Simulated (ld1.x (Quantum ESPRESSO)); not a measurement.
**Gd (Z = 64): ultrasoft pseudisation with PBEsol, scalar-relativistic reference atom.**

| Quantity | Value |
| --- | --- |
| Element | gadolinium |
| Generator | ld1.x (Quantum ESPRESSO) 7.5 |
| Type | ultrasoft |
| Functional | PBEsol |
| Relativity | scalar-relativistic |
| Frozen core | [Kr] 4d10 |
| Valence charge | 18 |
| Reference configuration | 4f7 5s2 5p6 5d1 6s0.5 6p0 (charge +1.5) |
| Partial waves | 5s (bound): rcut 1.95, rcutus 2.35 bohr; 6s (bound): rcut 1.95, rcutus 2.35 bohr; 5p (bound): rcut 0.60, rcutus 0.75 bohr; 6p (bound, empty): rcut 0.60, rcutus 0.75 bohr; 5d (bound): rcut 2.30, rcutus 3.15 bohr; 5d channel at -0.3 Ry: rcut 2.30, rcutus 3.15 bohr; 4f (bound): rcut 1.00, rcutus 1.15 bohr; 4f channel at -0.25 Ry: rcut 1.00, rcutus 1.15 bohr |
| Local potential | all-electron potential smoothed inside 0.95 bohr (lloc = -1) |
| Core correction | Bessel-smoothed model core, default radius (core density twice the valence density) |
| Augmentation charge | built from norm-conserving waves at rcut, not smoothed further |

(1) Is a potential produced?

Results:

(1) No. ld1.x (Quantum ESPRESSO) 7.5 stopped with "chargeps: negative rho": the pseudo-density turned negative during the self-consistent test, most likely because a state had been found with a wrong node count and its wave set to zero before. The 5p radius of 0.60 bohr lies inside the outermost node of the all-electron wave at 0.70 bohr. Before that it printed "Warning: n=2, l=1 expected 0 nodes, found 1".

Run time: the run behind this lasted 0.68 s of wall time on one thread (processor not recorded).
